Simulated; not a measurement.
A set of 12 reactions (substitution), with CCSD(T)/CBS values in kJ/mol:

```csv
reaction,ΔE
`CN[SiH](C)S` + `C=N` → `C=NC` + `C[SiH](N)S`,-26.4
`CN=C=[Se]` + `C=C(O)S` → `C=C(O)SC` + `N=C=[Se]`,-10.4
`Cc1ccco1` + `O[SiH2][TeH]` → `C[Te][SiH2]O` + `c1ccoc1`,17.5
`CB(C)[SiH2]Cl` + `BNB` → `BN(B)C` + `CB[SiH2]Cl`,90.3
`Sc1ccccc1` + `N=O` → `O=Nc1ccccc1` + H₂S,-37.9
`C/C=C(\F)CF` + `CC(O)F` → `CC(F)OCF` + `C/C=C\F`,19.2
`B[SiH2]OCC` + `[F][AlH][SH]` → `C[S][AlH][F]` + `B[SiH2]OC`,32.0
`[OH][Ga]([F])[CH2][SiH3]` + `FCS` → `FCSC[SiH3]` + `[OH][GaH][F]`,56.9
`C/C=N/CF` + `NCBO` → `COBCN` + `C=NCF`,79.8
`O=CC(F)(F)[SiH3]` + NH₃ → `NC(F)(F)[SiH3]` + `C=O`,14.1
`CC(C)(C)F` + `OBCCl` → `COBCCl` + `CC(C)F`,82.2
`B[SiH](F)CC` + `[BH2][GaH][OH]` → `[BH2][GaH][O]CC` + `B[SiH2]F`,79.0
```

Computed with an electronic-structure code on PBE0-D4/def2-TZVP structures; ΔE is electronic, products minus reactants. CCSD(T)/CBS is the MP2 limit (def2-TZVPP, def2-QZVPP) plus CCSD(T) − MP2 in def2-TZVPP, frozen cores. This one scheme is used for every species. Double bonds are as drawn, so ΔE can hold a change between cis and trans. Functionals use def2-TZVPP. def2 core potentials past Kr. For Ga, Se, Te outer-core shells are correlated without core-valence functions, which leaves a few kJ/mol of doubt a bond. Scalar relativity is left out up to krypton. One conformer a species, not always the lowest.

Q: Give the mean, mean absolute and largest difference (level minus CCSD(T)/CBS, kJ/mol) for: PBE-D4, PBE0-D4, ωB97X-V, ωB97M-V, PBE, r2SCAN, PBE0, MP2/def2-TZVPP, SCS-MP2/def2-TZVPP, CCSD(T)/def2-TZVPP, HF/def2-QZVPP, HF/CBS(def2), MP2/CBS(def2), CCSD/CBS(def2). (Estimate.)

A: Computed: 
```tsv
level	mean	mean absolute	largest
PBE-D4	-1.9	3.8	-10.2
PBE0-D4	0.0	3.6	8.2
ωB97X-V	-1.7	4.1	-7.6
ωB97M-V	-0.2	2.4	-6.8
PBE	-2.6	4.6	-13.1
r2SCAN	-1.5	3.9	-15.7
PBE0	-0.6	4.3	-9.2
MP2/def2-TZVPP	1.6	1.9	6.4
SCS-MP2/def2-TZVPP	-0.8	2.6	5.8
CCSD(T)/def2-TZVPP	-0.3	2.2	4.1
HF/def2-QZVPP	-4.4	10.6	24.0
HF/CBS(def2)	-4.4	10.6	24.0
MP2/CBS(def2)	1.9	3.3	7.4
CCSD/CBS(def2)	0.5	1.5	5.8
```

The largest T1 diagnostic in the set is 0.016, for `N=C=[Se]` (customary mark 0.02).

CCSD(T)/CBS is a level of theory with its own doubt, and the functionals carry their triple-zeta basis error, so these figures describe this set and don't rank the functionals.

Wall times of runs on species here (3 to 14 atoms): PBE-D4/def2-TZVPP single point (48 runs), 0.2 to 11 s each on 2 to 4 threads, plus one NVIDIA H100 GPU for 3 of the runs; B97M-V/def2-TZVPP single point (35 runs), 0.55 to 19 s each on 2 to 4 threads, plus one NVIDIA H100 GPU for 2 of the runs; MP2/def2-QZVPP single point (39 runs), 4.2 to 57 s each on 2 to 4 threads, plus one NVIDIA H100 GPU for 4 of the runs; PBE0-D4/def2-TZVP vibrational analysis (35 runs), 2.9 s to 4.8 min each on 2 to 4 threads, plus one NVIDIA H100 GPU for 3 of the runs. They ran on various AMD EPYC, Arm Neoverse and Intel Xeon processors (where recorded). Some hosts and some GPUs were shared, so the times are rough. The program was a development build.
